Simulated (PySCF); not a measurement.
C₆H₁₁NSi₂.
SMILES with atom numbers: `[SiH3:1][NH:2][SiH2:3][c:4]1[cH:5][cH:6][cH:7][cH:8][cH:9]1`

NICS = −σ at a ghost point: NICS(0) at the centroid of the ring atoms, NICS(1) 1 Å to either side along the normal of their mean plane, zz for the tensor component along that normal. Level: GIAO PBE0/pcSseg-1 (PySCF, non-relativistic, gas phase) on the PBE0-D3(BJ)/def2-SVP geometry, one conformer.

Ring bond lengths (Å), with Mayer bond orders in brackets: C4–C5 1.403 (1.41), C5–C6 1.394 (1.44), C6–C7 1.395 (1.42), C7–C8 1.395 (1.42), C8–C9 1.394 (1.44), C9–C4 1.403 (1.41).

Question: Give the NICS values of each ring in ppm.

Answer: 
| ring | type | NICS(0) | NICS(1), two faces | NICS(1)zz, two faces | rms pucker (Å) | centre to ring atoms, mean (Å) |
| --- | --- | --- | --- | --- | --- | --- |
| C4–C5–C6–C7–C8–C9 | 6-membered carbocycle; formal bonds all aromatic | -7.9 | -11.4 / -11.2 | -28.7 / -28.4 | 0.00 | 1.40 |

Question: What do they say, and how far can they be read as aromaticity?

Answer: 
- C4–C5–C6–C7–C8–C9: mean NICS(1)zz -28.6 ppm, shielded. For a flat ring without four-coordinate atoms the NICS criterion counts such a value as aromatic.

Question: How equal are the bonds by HOMA? HOMA takes Krygowski's 1993 parameters.

Answer: 
- C4–C5–C6–C7–C8–C9: HOMA 0.97 = 1 − EN − GEO, with mean bond length 1.397 Å, EN = α(Ropt − mean)² = 0.021 and GEO = α × variance = 0.004. The geometric and the magnetic index point the same way.

Question: What is the mean of the two in-plane components of NICS at the first NICS(1) probe listed for ring C4–C5–C6–C7–C8–C9, 1 Å off the ring?

Answer: The isotropic value is a third of the trace: (3 × -11.4 − (-28.7))/2 = -2.8 ppm.

Question: How do the values depend on the level or the medium?

Answer: 
```
                                   level  NICS(0), C4–C5–C6–C7–C8–C9  mean NICS(1)zz, C4–C5–C6–C7–C8–C9
                      PBE0/pcSseg-1, gas                        -7.9                              -28.6
          PBE0/pcSseg-1, IEF-PCM acetone                        -7.7                              -28.6
PBE0/pcSseg-1, IEF-PCM dimethylsulfoxide                        -7.7                              -28.6
```

The geometry is the same throughout; the continuum's cavity takes Bondi-type radii × 1.2.

Conformer computed: `[SiH3:1][NH:2][SiH2:3][c:4]1[cH:5][cH:6][cH:7][cH:8][cH:9]1`: Si1–N2–Si3–C4 -134°, N2–Si3–C4–C5 -151°.

Time and hardware: 3 timed runs behind this (PBE0/pcSseg-1 NMR shielding; inputs of 20 atoms) took 47 to 55 s of wall time each, on one thread of Arm Neoverse V1. The machines were shared with other jobs, which can slow a run.
